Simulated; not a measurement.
A set of 12 reactions (redistribution), with CCSD(T)/CBS values in kJ/mol:

```json
{"reaction": "`[F][Ga]([F])[O][SiH3]` + `C=[CH][In]([F])[Cl]` → `C=[CH][Ga]([F])[F]` + `[F][In]([Cl])[O][SiH3]`", "ΔE": "12.5"}
{"reaction": "`[SiH3]B1CN1` + `O[SiH2]F` → `OB1CN1` + `F[SiH2][SiH3]`", "ΔE": "23.6"}
{"reaction": "`NB[SeH]` + `CBC` → `CBBN` + `C[SeH]`", "ΔE": "144.9"}
{"reaction": "`[F][Ga]([F])[O][SiH3]` + `CN[SiH](C)N` → `CN[SiH](N)[SiH3]` + `C[O][Ga]([F])[F]`", "ΔE": "214.5"}
{"reaction": "`C=C([SiH3])[SeH]` + `OCB[SiH3]` → `[SiH3]B[SiH3]` + `C=C([SeH])CO`", "ΔE": "42.0"}
{"reaction": "`C[Se][AlH][F]` + `C[NH][Zr]([OH])([OH])[OH]` → `C[Se][Zr]([OH])([OH])[OH]` + `C[NH][AlH][F]`", "ΔE": "-20.2"}
{"reaction": "`C[SiH2]OC(F)(F)F` + `C=[N][SnH3]` → `C=N[SiH2]C` + `FC(F)(F)[O][SnH3]`", "ΔE": "5.2"}
{"reaction": "`N=C1OB1N` + `FBS` → `N=C1OB1F` + `NBS`", "ΔE": "0.7"}
{"reaction": "`N[SiH]([AlH2])[SiH3]` + `BCB(O)F` → `N[Si](O)([AlH2])[SiH3]` + `BCBF`", "ΔE": "42.5"}
{"reaction": "`[SiH2]1[SiH2][SiH2]1` + `C=[C](F)[SnH2][CH3]` → `F[SiH]1[SiH2][SiH2]1` + `C=[CH][SnH2][CH3]`", "ΔE": "-182.0"}
{"reaction": "`O[Si]F` + `[NH2][In]([SH])[Br]` → `F[Si]S` + `[NH2][In]([OH])[Br]`", "ΔE": "120.0"}
{"reaction": "`C=C[SiH2]I` + `CO[SiH](F)SC` → `CS[SiH2]I` + `C=C[SiH](F)OC`", "ΔE": "0.0"}
```

Computed with an electronic-structure code on PBE0-D4/def2-TZVP structures; ΔE is electronic, products minus reactants. CCSD(T)/CBS is the MP2 limit (def2-TZVPP, def2-QZVPP) plus CCSD(T) − MP2 in def2-TZVPP, frozen cores. This one scheme is used for every species. Functionals use def2-TZVPP. B3LYP here is the variant with VWN-RPA as its local correlation; programs differ in this. def2 core potentials past Kr. For Br, Ga, I, In, Se, Sn, Zr outer-core shells are correlated without core-valence functions, which leaves a few kJ/mol of doubt a bond. Scalar relativity is left out up to krypton. Each species was taken in one conformer, which may not be the lowest.

Q: Give the mean, mean absolute and largest difference (level minus CCSD(T)/CBS, kJ/mol) for: PBE-D4, r2SCAN-D4, PBE0-D4, B3LYP-D4, ωB97X-V, ωB97M-V, B3LYP, HF/def2-TZVPP, MP2/def2-TZVPP, SCS-MP2/def2-TZVPP, CCSD(T)/def2-TZVPP, MP2/def2-QZVPP, MP2/CBS(def2), CCSD/CBS(def2). (Best estimate.)

A: Computed: 
| level | mean | mean absolute | largest |
| --- | --- | --- | --- |
| PBE-D4 | -3.1 | 9.4 | -34.9 |
| r2SCAN-D4 | 0.7 | 4.8 | 14.1 |
| PBE0-D4 | -0.6 | 6.6 | -20.8 |
| B3LYP-D4 | -0.7 | 4.2 | 10.8 |
| ωB97X-V | 0.0 | 4.5 | 14.8 |
| ωB97M-V | 1.7 | 3.0 | 10.3 |
| B3LYP | -0.5 | 4.7 | -11.2 |
| HF/def2-TZVPP | 3.6 | 6.2 | 17.6 |
| MP2/def2-TZVPP | 3.1 | 5.1 | 13.6 |
| SCS-MP2/def2-TZVPP | 2.2 | 3.8 | 12.4 |
| CCSD(T)/def2-TZVPP | 1.3 | 3.0 | 10.4 |
| MP2/def2-QZVPP | 2.4 | 5.2 | 14.4 |
| MP2/CBS(def2) | 1.9 | 5.0 | 14.4 |
| CCSD/CBS(def2) | 0.5 | 1.3 | 3.6 |

The largest T1 diagnostic in the set is 0.016, for `N=C1OB1F` (customary mark 0.02).

CCSD(T)/CBS is a level of theory with its own doubt, and the functionals carry their triple-zeta basis error, so these figures describe this set and don't rank the functionals.

Wall-clock times of runs on species here (4 to 15 atoms): PBE-D4/def2-TZVPP single point (47 runs), 0.7 to 7 s each on 2 to 8 threads, plus one NVIDIA H100 GPU for 5 of the runs; B3LYP-D4/def2-TZVPP single point (47 runs), 0.9 to 12 s each on 2 to 8 threads, plus one NVIDIA H100 GPU for 5 of the runs; CCSD(T)/def2-QZVPP single point (3 runs), 2.4 s to 3.1 min each on 2 threads, plus one NVIDIA H100 GPU for 2 of the runs; wB97M-V/def2-TZVPP single point (47 runs), 2.2 to 31 s each on 2 to 8 threads, plus one NVIDIA H100 GPU for 5 of the runs; PBE0-D4/def2-TZVP relaxation (47 runs), 3.8 s to 2 min each on 2 to 8 threads, plus one NVIDIA H100 GPU for 6 of the runs; PBE0-D4/def2-TZVP vibrational analysis (38 runs), 12 s to 5.9 min each on 2 to 8 threads, plus one NVIDIA H100 GPU for 2 of the runs. They ran on various AMD EPYC, Arm Neoverse and Intel Xeon processors (where recorded). Some hosts and some GPUs were shared with other jobs. The program was a development build.
